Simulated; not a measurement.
The numbers below are computed, except where a source is named.
Ac3+, configuration [Rn].

Level of theory: Dirac Kohn-Sham, PBE, spin-unpolarised, spherical densities, finite nucleus; Fermi nuclear charge, rms radius 5.6697 fm (a radial shooting solver on a logarithmic mesh with Libxc functionals).

Energy parts (eV):
total: -701297.14
kinetic: 843568.66
electron-nucleus: -1794305.78
Hartree: 261678.99
exchange-correlation: -12239.01

Orbitals (lengths in bohr, moments of r in powers of bohr):
| orbital | occ. | eigenvalue (eV) | <1/r> | small-component weight |
|---|---|---|---|---|
| 1s1/2 | 2 | -106779.0 | 115.6 | 1.18e-01 |
| 2s1/2 | 2 | -19710.99 | 29.03 | 2.76e-02 |
| 2p1/2 | 2 | -19002.16 | 29.00 | 2.77e-02 |
| 2p3/2 | 4 | -15752.69 | 21.93 | 2.38e-02 |
| 3s1/2 | 2 | -4930.841 | 10.60 | 9.42e-03 |
| 3p1/2 | 2 | -4605.459 | 10.51 | 9.38e-03 |
| 3p3/2 | 4 | -3863.511 | 8.649 | 8.22e-03 |
| 3d3/2 | 4 | -3336.169 | 8.552 | 8.11e-03 |
| 3d5/2 | 6 | -3183.071 | 8.163 | 7.81e-03 |
| 4s1/2 | 2 | -1241.300 | 4.534 | 3.37e-03 |
| 4p1/2 | 2 | -1095.578 | 4.426 | 3.27e-03 |
| 4p3/2 | 4 | -905.5281 | 3.785 | 2.82e-03 |
| 4d3/2 | 4 | -670.0633 | 3.600 | 2.61e-03 |
| 4d5/2 | 6 | -634.8216 | 3.464 | 2.50e-03 |
| 4f5/2 | 6 | -326.2989 | 3.180 | 2.16e-03 |
| 4f7/2 | 8 | -317.4227 | 3.129 | 2.11e-03 |
| 5s1/2 | 2 | -283.1386 | 1.980 | 1.04e-03 |
| 5p1/2 | 2 | -228.2031 | 1.868 | 9.45e-04 |
| 5p3/2 | 4 | -185.5707 | 1.634 | 7.97e-04 |
| 5d3/2 | 4 | -105.2130 | 1.403 | 6.11e-04 |
| 5d5/2 | 6 | -99.0327 | 1.354 | 5.79e-04 |
| 6s1/2 | 2 | -61.8153 | 0.8299 | 2.45e-04 |
| 6p1/2 | 2 | -46.3687 | 0.7350 | 1.96e-04 |
| 6p3/2 | 4 | -39.3330 | 0.6470 | 1.59e-04 |
| 5f5/2 | 0 | -21.0772 | 0.7878 | 2.13e-04 |
| 5f7/2 | 0 | -20.5584 | 0.7695 | 2.04e-04 |
| 7s1/2 | 0 | -20.3413 | 0.3673 | 5.97e-05 |

The highest occupied level is 6p3/2 at -39.333 eV. The electron density at the nucleus is 4.846e+06 e/bohr^3. Summed over all electrons, <r^2> = 52.00 bohr^2, which gives a Langevin (diamagnetic) susceptibility term of -41.2 x 10^-6 cm^3/mol. For comparison, the ionisation energy in NIST's Atomic Spectra Database is 45 eV (semi-empirical). In exact Kohn-Sham theory the highest level is minus the ionisation energy, but local and semilocal functionals leave it too shallow, through self-interaction and a potential that decays too fast; potentials with the right tail come closer.

Timing: the calculation behind this took 0.18 s of wall time on one thread (processor not recorded).
